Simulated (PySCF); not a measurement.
# Computed properties of HNSi, SMILES N#[SiH]

HNSi, SMILES N#[SiH]. HNSi is only the sum formula: the atoms are bonded in the order H–Si–N, so this is not the isomer H–N–Si. The structure is a stationary point at B3LYP-D3(BJ)/def2-TZVPD. The values are those of a single conformer. All values are computed for the isolated molecule unless a solvent is named; none is compared with measurement here.

**Structure.** The optimised structure has C∞v symmetry. All 4 harmonic modes at B3LYP-D3(BJ)/def2-TZVPD (PySCF) are real, so it is a minimum.

**Vibrations.** The strongest infrared lines (harmonic, unscaled, degenerate partners summed) lie at 2199 cm⁻¹ (15 km/mol, H 95 %), 236 cm⁻¹ (5 km/mol, H 83 %, Si 11 %), 1236 cm⁻¹ (2 km/mol, N 67 %, Si 30 %). The softest mode is at 236 cm⁻¹ and the zero-point energy is 5.6 kcal/mol.

**Electronic structure.** CAM-B3LYP/def2-TZVPD (PySCF) places the frontier levels at -9.06 and -1.26 eV, a gap of 7.80 eV, and gives a dipole moment of 5.08 D and a mean polarisability of 39.5 bohr³. PBE/def2-TZVPD (PySCF) at the same geometry gives -6.73 and -3.12 eV, so its gap is 4.19 eV narrower. An orbital gap is neither the optical nor the fundamental gap.

**Excitations.** TDDFT-M06-2X/def2-TZVPD (PySCF) has S1 at 3.10 eV (400 nm, f = 0.000, dark); the most intense of the 10 singlets computed lies at 6.99 eV (f = 0.11). Strengths of degenerate partners are summed. T1 (TDA) is at 2.54 eV. TDDFT-PBE/def2-TZVPD (PySCF) puts S1 at 3.91 eV, but there it is a different state: a weakly allowed degenerate pair, with the lowest dark state just above it at 3.94 eV. The M06-2X S1 lies right at the violet edge of the visible range (about 3.1 eV), too close to say on which side it falls.

**NMR.** GIAO shifts at PBE0/pcSseg-2 (PySCF) (non-relativistic, atoms alike by connectivity averaged): ¹H at 7.6 ppm against TMS; ²⁹Si at 30.0 ppm against TMS.

**Solvation.** SMD-B3LYP/6-31G* (PySCF) gives -8.8 kcal/mol in water, -8.1 kcal/mol in acetonitrile, -8.1 kcal/mol in 2-propanol (1 M in both phases, gas-phase geometry); of these solvents water holds the molecule best.
